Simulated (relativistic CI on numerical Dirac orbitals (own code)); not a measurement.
# Calculated levels, Fr51+

Method of calculation: Dirac-Coulomb-Breit CI, orbitals from a KLI potential per configuration, model QED (radiative potential, 1s self-energy scaled to tabulated hydrogen-like ionisation energies), unscaled Slater integrals (own radial code, finite nucleus).

CI space (outside the closed core [Ar] 3d10): 4s2 4p6, 4s2 4p5 4d, 4s2 4p5 4f, 4s 4p6 4d, 4s 4p6 4f, 4p6 4d 4f, 4s2 4p5 5s, 4p6 4d2, 4p5 4d3, 4p5 4d2 4f, 4p5 4d2 5s, 4p6 4f2, 4p5 4d 4f2, 4p5 4f3, 4p5 4f2 5s. Double excitations out of closed p, d and f shells are left out; levels of such configurations are missing from the list, as are those of other unlisted configurations, and high levels can miss mixing partners.

| No. | Configuration | Term | J | E (10³ cm⁻¹) | % | jj configuration (%) |
| --- | --- | --- | --- | --- | --- | --- |
| 1 | 4s2 4p6 | 1S | 0 | 0.0 | 100 | closed (100) |
| 2 | 4s2 4p5 4d | 3P° | 0 | 1574.0 | 100 | 4p3/2^3 4d3/2 (100) |
| 3 | 4s2 4p5 4d | 3P° | 1 | 1629.8 | 68 | 4p3/2^3 4d3/2 (96) |
| 4 | 4s2 4p5 4d | 3F° | 3 | 1652.1 | 56 | 4p3/2^3 4d3/2 (100) |
| 5 | 4s2 4p5 4d | 3D° | 2 | 1667.6 | 53 | 4p3/2^3 4d3/2 (100) |
| 6 | 4s2 4p5 4d | 3F° | 4 | 1984.3 | 100 | 4p3/2^3 4d5/2 (100) |
| 7 | 4s2 4p5 4d | 1D° | 2 | 2010.9 | 47 | 4p3/2^3 4d5/2 (100) |
| 8 | 4s2 4p5 4d | 3D° | 3 | 2066.3 | 70 | 4p3/2^3 4d5/2 (100) |
| 9 | 4s2 4p5 4d | 1P° | 1 | 2244.5 | 51 | 4p3/2^3 4d5/2 (94) |
| 10 | 4s2 4p5 4d | 3F° | 2 | 3418.1 | 73 | 4p1/2 4p3/2^4 4d3/2 (100) |
| 11 | 4s2 4p5 4d | 1P° | 1 | 3626.7 | 47 | 4p1/2 4p3/2^4 4d3/2 (98) |
| 12 | 4s2 4p5 4d | 3P° | 2 | 3796.4 | 45 | 4p1/2 4p3/2^4 4d5/2 (100) |
| 13 | 4s2 4p5 4d | 3F° | 3 | 3822.5 | 42 | 4p1/2 4p3/2^4 4d5/2 (100) |
| 14 | 4s2 4p5 4f | 3D | 1 | 3917.0 | 96 | 4p3/2^3 4f5/2 (96) |
| 15 | 4s2 4p5 4f | 3D | 2 | 3977.7 | 67 | 4p3/2^3 4f5/2 (83) |
| 16 | 4s2 4p5 4f | 3G | 4 | 3996.6 | 56 | 4p3/2^3 4f5/2 (100) |
| 17 | 4s2 4p5 4f | 3F | 3 | 4029.2 | 54 | 4p3/2^3 4f5/2 (98) |
| 18 | 4s2 4p5 4f | 3G | 5 | 4078.3 | 100 | 4p3/2^3 4f7/2 (100) |
| 19 | 4s2 4p5 4f | 1F | 3 | 4104.1 | 49 | 4p3/2^3 4f7/2 (97) |
| 20 | 4s2 4p5 4f | 3F | 4 | 4148.8 | 70 | 4p3/2^3 4f7/2 (100) |
| 21 | 4s2 4p5 4f | 1D | 2 | 4161.9 | 63 | 4p3/2^3 4f7/2 (84) |
| 22 | 4s 4p6 4d | 3D | 1 | 4691.1 | 96 | 4s 4d3/2 (96) |
| 23 | 4s 4p6 4d | 3D | 2 | 4714.1 | 69 | 4s 4d3/2 (96) |
| 24 | 4s 4p6 4d | 3D | 3 | 5030.8 | 97 | 4s 4d5/2 (97) |
| 25 | 4s 4p6 4d | 1D | 2 | 5116.1 | 72 | 4s 4d5/2 (98) |
| 26 | 4s2 4p5 4f | 3G | 3 | 5778.9 | 72 | 4p1/2 4p3/2^4 4f5/2 (100) |
| 27 | 4s2 4p5 4f | 3F | 2 | 5847.6 | 44 | 4p1/2 4p3/2^4 4f5/2 (99) |
| 28 | 4s2 4p5 4f | 3D | 3 | 5899.8 | 52 | 4p1/2 4p3/2^4 4f7/2 (98) |
| 29 | 4s2 4p5 4f | 3G | 4 | 5903.1 | 40 | 4p1/2 4p3/2^4 4f7/2 (100) |
| 30 | 4s 4p6 4f | 3F° | 2 | 7022.6 | 100 | 4s 4f5/2 (100) |

Energies count from the lowest computed level; ° marks odd parity. Filled j subshells are mostly left out of the jj labels.

The mean weight of the leading LS term, summed over parents, in these 30 levels is 68 %, and that of the leading jj configuration (from the same eigenvectors) 98 %, so jj coupling describes them better and the LS labels are nominal.

At this charge energies of transitions that change n are usually good to better than 1 %, and those within a shell (Δn = 0) to a few per cent.

LS names give the leading component of a level, which can be under half, so a name can repeat, a term be missing and a line seem to break the LS rules.

The run behind this took 1.9 s of wall time on one thread of AMD EPYC 7R43 (Zen 3). The host was shared with other jobs, which can slow a run.
